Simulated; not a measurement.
Pu XXVIII, 67 electrons, occupied as [Kr] 4d10 4f14 5s2 5p5 (the NIST ground configuration). All-electron calculation, scalar-relativistic Kohn-Sham, PBEsol, spin-polarised, spherical densities, finite nucleus; open shells are filled with parallel spins first (spin-orbit coupling, left out, can overturn this in heavy ions); Fermi nuclear charge, rms radius 5.8948 fm. Program: a radial shooting solver on a logarithmic mesh with Libxc functionals.

Normalised radial functions P(r) = r R(r), r in bohr:

```
   r/bohr * 4d down, o 4f down, + 5s down (the largest magnitude, 1.93, reaches the edge; | marks zero, & curves that meet)
 0.001329                             &  +
 0.001967                             &   +
 0.002935                             &   +
 0.004343                             &    +
 0.006428                             &   +
 0.009513                             &  +
  0.01408                             &*
  0.02083                          +  o *
  0.03083                      +      o    *
  0.04563                        +    |o        *
  0.06753                             | +o           *
  0.09995                             |       o+      *
   0.1479                             |  +*           o
   0.2189            *    +           |                       o
    0.324  *                    +     |                       o
   0.4794            *                |              o  +
   0.7096                         *   |    o             +
     1.05                             *o   +
    1.554                             &
```

4d down: eigenvalue -1476.7 eV, 1 radial node at r = 0.159 bohr, <r> = 0.342 bohr, 90 % of the charge inside 0.503 bohr. 4f down: eigenvalue -1103.8 eV, 0 radial nodes, <r> = 0.332 bohr, 90 % of the charge inside 0.509 bohr. 5s down: eigenvalue -976.25 eV, 4 radial nodes at r = 0.0148, 0.0613, 0.159, 0.357 bohr, <r> = 0.602 bohr, 90 % of the charge inside 0.841 bohr.

The run behind this needed 0.23 s (wall time) on one thread (processor not recorded).
